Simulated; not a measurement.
Relaxation of [GeH3]+ (intended: bonds Ge1–H2, Ge1–H3, Ge1–H4; bond Ge1-H4 stretched by 1.4 A). Method: Hartree-Fock/def2-TZVP, restricted.

Input:
```yaml
crystal:
  periodic: [false, false, false]
  atoms:
    - { symbol: Ge, position_ang: [-0.3489, 0.033, -0.0002] }
    - { symbol: H, position_ang: [-1.2363, -1.217, 0.0075] }
    - { symbol: H, position_ang: [-0.9866, 1.4273, -0.0105] }
    - { symbol: H, position_ang: [2.5719, -0.2432, 0.0031] }
basis:
  gaussian: { orbitals: def2-TZVP }
hamiltonian:
  xc: hf
total_charge: 1
magnetization:
  spin_polarized: false
relax:
  f_tol: 0.004
  max_steps: 150
  escape_saddle: false
```

Output:

```
[...]
[...]
integrals: 0.01 GiB planned
496 factors; integrals over basis functions are off by at most 3.9e-4 eV
mean field: 0.11 GiB planned
mean field evaluation 1: about -56507.2113 eV, gradient 9.6e0 eV
mean field evaluation 2: about -56507.2280 eV, gradient 9.6e0 eV
mean field evaluation 4: about -56507.8899 eV, gradient 2.1e0 eV
mean field evaluation 8: about -56507.9036 eV, gradient 7.9e-2 eV
mean field evaluation 16: about -56503.0566 eV, gradient 3.8e0 eV
mean field -56507.90367987 eV, -2076.6271578024 hartree, gradient 2.2e-5 eV, S^2 0.000000; 0 other end points of the search recorded, 0 dependent functions left out
the calculation of the forces begins
reference -56507.90367987 eV, -2076.6271578024 hartree; 17, 17 occupied and 49, 49 virtual orbitals, 496 factors
relax step   1: F+E_penalty+E_count = -56507.90367987 eV  Δ(F+E_penalty+E_count) = +0.000e0 eV  max|allowed force component| = 2.648e0 eV/Å  Δτ_max = 0.0000 Å  (38 SCF iters, accepted)
these checks for a lower state are left out or cut short: starts, cluster_reference, orbital_swaps, neighbouring_geometries, increment
integrals: 0.01 GiB planned
496 factors; integrals over basis functions are off by at most 7.2e-4 eV
mean field: 0.11 GiB planned
mean field -56508.82300047 eV, -2076.6609422112 hartree, gradient 2.2e-5 eV, S^2 0.000000; 0 other end points of the search recorded, 0 dependent functions left out
the calculation of the forces begins
reference -56508.82300047 eV, -2076.6609422112 hartree; 17, 17 occupied and 49, 49 virtual orbitals, 496 factors
relax step   2: F+E_penalty+E_count = -56508.82300047 eV  Δ(F+E_penalty+E_count) = -9.193e-1 eV  max|allowed force component| = 3.249e0 eV/Å  Δτ_max = 0.1995 Å  (29 SCF iters, accepted)
these checks for a lower state are left out or cut short: starts, cluster_reference, orbital_swaps, neighbouring_geometries, increment
integrals: 0.01 GiB planned
498 factors; integrals over basis functions are off by at most 1.1e-3 eV
mean field: 0.11 GiB planned
mean field -56509.83662739 eV, -2076.6981923135 hartree, gradient 3.0e-5 eV, S^2 0.000000; 0 other end points of the search recorded, 0 dependent functions left out
the calculation of the forces begins
reference -56509.83662739 eV, -2076.6981923135 hartree; 17, 17 occupied and 49, 49 virtual orbitals, 498 factors
relax step   3: F+E_penalty+E_count = -56509.83662739 eV  Δ(F+E_penalty+E_count) = -1.014e0 eV  max|allowed force component| = 3.786e0 eV/Å  Δτ_max = 0.1947 Å  (28 SCF iters, accepted)
these checks for a lower state are left out or cut short: starts, cluster_reference, orbital_swaps, neighbouring_geometries, increment
integrals: 0.01 GiB planned
500 factors; integrals over basis functions are off by at most 8.6e-4 eV
mean field: 0.11 GiB planned
mean field evaluation 32: about -56510.7887 eV, gradient 4.2e0 eV
mean field -56510.87956045 eV, -2076.7365193966 hartree, gradient 1.5e-5 eV, S^2 0.000000; 0 other end points of the search recorded, 0 dependent functions left out
the calculation of the forces begins
reference -56510.87956045 eV, -2076.7365193966 hartree; 17, 17 occupied and 49, 49 virtual orbitals, 500 factors
relax step   4: F+E_penalty+E_count = -56510.87956045 eV  Δ(F+E_penalty+E_count) = -1.043e0 eV  max|allowed force component| = 3.911e0 eV/Å  Δτ_max = 0.1950 Å  (27 SCF iters, accepted)
these checks for a lower state are left out or cut short: starts, cluster_reference, orbital_swaps, neighbouring_geometries, increment
integrals: 0.01 GiB planned
500 factors; integrals over basis functions are off by at most 1.1e-3 eV
mean field: 0.11 GiB planned
mean field -56511.83443226 eV, -2076.7716102882 hartree, gradient 9.1e-6 eV, S^2 0.000000; 0 other end points of the search recorded, 0 dependent functions left out
the calculation of the forces begins
reference -56511.83443226 eV, -2076.7716102882 hartree; 17, 17 occupied and 49, 49 virtual orbitals, 500 factors
relax step   5: F+E_penalty+E_count = -56511.83443226 eV  Δ(F+E_penalty+E_count) = -9.549e-1 eV  max|allowed force component| = 3.053e0 eV/Å  Δτ_max = 0.1950 Å  (27 SCF iters, accepted)
these checks for a lower state are left out or cut short: starts, cluster_reference, orbital_swaps, neighbouring_geometries, increment
integrals: 0.01 GiB planned
499 factors; integrals over basis functions are off by at most 1.1e-3 eV
mean field: 0.11 GiB planned
mean field -56512.36782007 eV, -2076.7912119287 hartree, gradient 7.0e-6 eV, S^2 0.000000; 0 other end points of the search recorded, 0 dependent functions left out
the calculation of the forces begins
reference -56512.36782007 eV, -2076.7912119287 hartree; 17, 17 occupied and 49, 49 virtual orbitals, 499 factors
relax step   6: F+E_penalty+E_count = -56512.36782007 eV  Δ(F+E_penalty+E_count) = -5.334e-1 eV  max|allowed force component| = 9.655e-1 eV/Å  Δτ_max = 0.1950 Å  (26 SCF iters, accepted)
these checks for a lower state are left out or cut short: starts, cluster_reference, orbital_swaps, neighbouring_geometries, increment
integrals: 0.01 GiB planned
498 factors; integrals over basis functions are off by at most 1.4e-3 eV
mean field: 0.11 GiB planned
mean field -56512.47059231 eV, -2076.7949887391 hartree, gradient 6.2e-6 eV, S^2 0.000000; 0 other end points of the search recorded, 0 dependent functions left out
the calculation of the forces begins
reference -56512.47059231 eV, -2076.7949887391 hartree; 17, 17 occupied and 49, 49 virtual orbitals, 498 factors
relax step   7: F+E_penalty+E_count = -56512.47059231 eV  Δ(F+E_penalty+E_count) = -1.028e-1 eV  max|allowed force component| = 2.637e-1 eV/Å  Δτ_max = 0.1083 Å  (27 SCF iters, accepted)
these checks for a lower state are left out or cut short: starts, cluster_reference, orbital_swaps, neighbouring_geometries, increment
integrals: 0.01 GiB planned
498 factors; integrals over basis functions are off by at most 1.4e-3 eV
mean field: 0.11 GiB planned
mean field evaluation 64: about -56512.4755 eV, gradient 7.7e-6 eV
mean field -56512.47549354 eV, -2076.7951688558 hartree, gradient 1.1e-5 eV, S^2 0.000000; 0 other end points of the search recorded, 0 dependent functions left out
the calculation of the forces begins
reference -56512.47549354 eV, -2076.7951688558 hartree; 17, 17 occupied and 49, 49 virtual orbitals, 498 factors
relax step   8: F+E_penalty+E_count = -56512.47549354 eV  Δ(F+E_penalty+E_count) = -4.901e-3 eV  max|allowed force component| = 3.680e-2 eV/Å  Δτ_max = 0.0151 Å  (21 SCF iters, accepted)
these checks for a lower state are left out or cut short: starts, cluster_reference, orbital_swaps, neighbouring_geometries, increment
integrals: 0.01 GiB planned
498 factors; integrals over basis functions are off by at most 1.4e-3 eV
mean field: 0.11 GiB planned
mean field -56512.47558677 eV, -2076.7951722820 hartree, gradient 6.2e-6 eV, S^2 0.000000; 0 other end points of the search recorded, 0 dependent functions left out
the calculation of the forces begins
reference -56512.47558677 eV, -2076.7951722820 hartree; 17, 17 occupied and 49, 49 virtual orbitals, 498 factors
relax step   9: F+E_penalty+E_count = -56512.47558677 eV  Δ(F+E_penalty+E_count) = -9.323e-5 eV  max|allowed force component| = 1.028e-2 eV/Å  Δτ_max = 0.0024 Å  (21 SCF iters, accepted)
these checks for a lower state are left out or cut short: starts, cluster_reference, orbital_swaps, neighbouring_geometries, increment
integrals: 0.01 GiB planned
498 factors; integrals over basis functions are off by at most 1.4e-3 eV
mean field: 0.11 GiB planned
mean field -56512.47559430 eV, -2076.7951725590 hartree, gradient 5.1e-5 eV, S^2 0.000000; 0 other end points of the search recorded, 0 dependent functions left out
the calculation of the forces begins
reference -56512.47559430 eV, -2076.7951725590 hartree; 17, 17 occupied and 49, 49 virtual orbitals, 498 factors
relax step  10: F+E_penalty+E_count = -56512.47559430 eV  Δ(F+E_penalty+E_count) = -7.536e-6 eV  max|allowed force component| = 1.038e-5 eV/Å  Δτ_max = 0.0005 Å  (18 SCF iters, accepted)
integrals: 0.01 GiB planned
498 factors; integrals over basis functions are off by at most 1.4e-3 eV
mean field: 0.11 GiB planned
mean field -56512.47559430 eV, -2076.7951725590 hartree, gradient 5.1e-5 eV, S^2 0.000000; 1 other end points of the search recorded, 0 dependent functions left out
the calculation of the forces begins
reference -56512.47559430 eV, -2076.7951725590 hartree; 17, 17 occupied and 49, 49 virtual orbitals, 498 factors
Total energy: -56512.47559430 eV, -2076.7951725590 hartree
Atom 0 at     0.000024     0.000025    -0.000024 Å, force     0.000009    -0.000001    -0.000005 eV/Å
Atom 1 at    -0.876494    -1.233350     0.007915 Å, force    -0.000006    -0.000008     0.000002 eV/Å
Atom 2 at    -0.629872     1.375778    -0.009846 Å, force    -0.000005     0.000010     0.000002 eV/Å
Atom 3 at     1.506442    -0.142353     0.001856 Å, force     0.000003    -0.000000     0.000002 eV/Å
Dipole moment:    -0.000000    -0.000000     0.000000 e Å
```

Vibrations at the relaxed geometry, end of the output:

```
integrals: 0.01 GiB planned
499 factors; integrals over basis functions are off by at most 4.9e-4 eV
mean field: 0.11 GiB planned
mean field -56512.47558589 eV, -2076.7951722497 hartree, gradient 1.2e-6 eV, S^2 0.000000; 0 other end points of the search recorded, 0 dependent functions left out
the calculation of the forces begins
reference -56512.47558589 eV, -2076.7951722497 hartree; 17, 17 occupied and 49, 49 virtual orbitals, 499 factors
Total energy: -56512.47559541 eV, -2076.7951725996 hartree
Atom 0 at     0.000024     0.000025    -0.000024 Å, force     0.000012     0.000016    -0.000000 eV/Å
Atom 1 at    -0.876494    -1.233350     0.007914 Å, force    -0.000013    -0.000019     0.000000 eV/Å
Atom 2 at    -0.629872     1.375778    -0.009846 Å, force    -0.000001     0.000003    -0.000000 eV/Å
Atom 3 at     1.506442    -0.142352     0.001856 Å, force     0.000003    -0.000000     0.000000 eV/Å
Dipole moment:    -0.000000    -0.000000     0.000000 e Å
Vibrations: 850.99 923.26 923.26 2330.51 2372.51 2372.52 cm⁻¹, zero-point energy 0.605852 eV
```

Outcome: the intended bonds are there; minimum. Bonds are judged by distance (1.2 times the sum of covalent radii, 1.32 for bridging hydrogen, 1.5 where pieces are held stiffly; atoms across a flat four-ring of two O, N, S or halogen bridges, and doubly bridged s-block atoms, are not joined).
